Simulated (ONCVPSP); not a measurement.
**Ru: ONCV pseudisation with PBEsol, scalar-relativistic reference atom.**

* Element: Ru (Z = 44)
* Generator: ONCVPSP 4.0.1
* Type: optimised norm-conserving Vanderbilt (ONCV)
* Functional: PBEsol
* Relativity: scalar-relativistic
* Frozen core: [Ar] 3d10
* Valence charge: 16
* Reference configuration: 4s2 4p6 4d7 5s0.5 (charge +0.5)
* Partial waves: 4s+5s: rc 1.40 bohr, ncon 4, nbas 8, qcut 10.8 1/bohr, 3 projectors, debl 1.6 Ha; 4p: rc 1.15 bohr, ncon 4, nbas 8, qcut 8.6 1/bohr, 3 projectors, debl 3.4 Ha; 4d: rc 1.75 bohr, ncon 4, nbas 9, qcut 9.6 1/bohr, 1 projector
* Local potential: polynomial inside 0.95 bohr (lpopt 5, dvloc0 1 Ha)
* Core correction: Teter function, fcfact 4.75, rcfact 1.45

All-electron outer shells of the reference configuration (PBEsol, scalar-relativistic, ld1.x):

```json
{"shell": "3d", "level (eV)": "-276.61", "outermost node (bohr)": "–", "outermost maximum (bohr)": "0.30"}
{"shell": "4s", "level (eV)": "-79.85", "outermost node (bohr)": "0.48", "outermost maximum (bohr)": "0.92"}
{"shell": "4p", "level (eV)": "-49.93", "outermost node (bohr)": "0.49", "outermost maximum (bohr)": "0.98"}
{"shell": "4d", "level (eV)": "-8.73", "outermost node (bohr)": "0.48", "outermost maximum (bohr)": "1.21"}
{"shell": "5s", "level (eV)": "-7.27", "outermost node (bohr)": "1.23", "outermost maximum (bohr)": "2.66"}
```

(1) Is a potential produced?

## Answers

(1) No. ONCVPSP 4.0.1 stopped with "ERROR pspot: first pseudo wave function has node, program will stop": the optimised pseudo-wave of the first projector has a node, so the radial equation cannot be inverted for a potential. It happened in the s channel.

The ONCVPSP run behind this lasted 0.25 s of wall time on one thread (processor not recorded).
